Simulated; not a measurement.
Reactions of H$_{6}$NPSi (`N[SiH2]P`).

Gas-phase electronic energies from the program, PBE0-D4/def2-TZVP geometries. CCSD(T)/CBS is the MP2 limit (def2-TZVPP, def2-QZVPP) plus CCSD(T) − MP2 in def2-TZVPP, frozen cores. Functionals use def2-TZVPP. def2 core potentials past Kr. For Mg, Sn, Te outer-core shells are correlated without core-valence functions, which leaves a few kJ/mol of doubt a bond. One conformer a species, not always the lowest.

```json
{"reaction": "`N[SiH2]P` + `[SH][SnH2][SH]` → `[PH2][SnH2][SH]` + `N[SiH2]S`", "HF/CBS(def2) (eV)": "-0.23", "CCSD(T)/def2-SVP (eV)": "-0.20", "RPA@PBE/def2-TZVPP (eV)": "-0.23", "B2PLYP (eV)": "-0.24", "CCSD(T)/CBS(def2) (eV)": "-0.24"}
{"reaction": "`N[SiH2]P` + `[F][Mg][O][SiH3]` → `F[SiH2]P` + `[NH2][Mg][O][SiH3]`", "HF/CBS(def2) (eV)": "0.34", "CCSD(T)/def2-SVP (eV)": "0.54", "RPA@PBE/def2-TZVPP (eV)": "0.27", "B2PLYP (eV)": "0.34", "CCSD(T)/CBS(def2) (eV)": "0.35"}
{"reaction": "`N[SiH2]P` + `ClC[TeH]` → `N[SiH2]CCl` + `P[TeH]`", "HF/CBS(def2) (eV)": "-0.73", "CCSD(T)/def2-SVP (eV)": "-0.64", "RPA@PBE/def2-TZVPP (eV)": "-0.57", "B2PLYP (eV)": "-0.64", "CCSD(T)/CBS(def2) (eV)": "-0.61"}
{"reaction": "`N[SiH2]P` + `[CH3][AlH][OH]` → `[OH][AlH][SiH2]P` + CH₃NH₂", "HF/CBS(def2) (eV)": "1.29", "CCSD(T)/def2-SVP (eV)": "0.99", "RPA@PBE/def2-TZVPP (eV)": "1.13", "B2PLYP (eV)": "1.27", "CCSD(T)/CBS(def2) (eV)": "1.25"}
```

Largest T1 diagnostic: 0.014, for `[OH][AlH][SiH2]P`.

Wall times of runs on species here (5 to 10 atoms): CCSD(T)/def2-SVP single point (13 runs), 0.6 to 5.5 s each; MP2/def2-QZVPP single point (13 runs), 4.9 to 29 s each; PBE0-D4/def2-TZVP relaxation (13 runs), 4.4 s to 2.6 min each; PBE0-D4/def2-TZVP vibrational analysis (13 runs), 25 s to 3.2 min each. They ran on 2 threads of various AMD EPYC, Arm Neoverse and Intel Xeon processors (where recorded). Some hosts were shared with other jobs. The program was a development build.
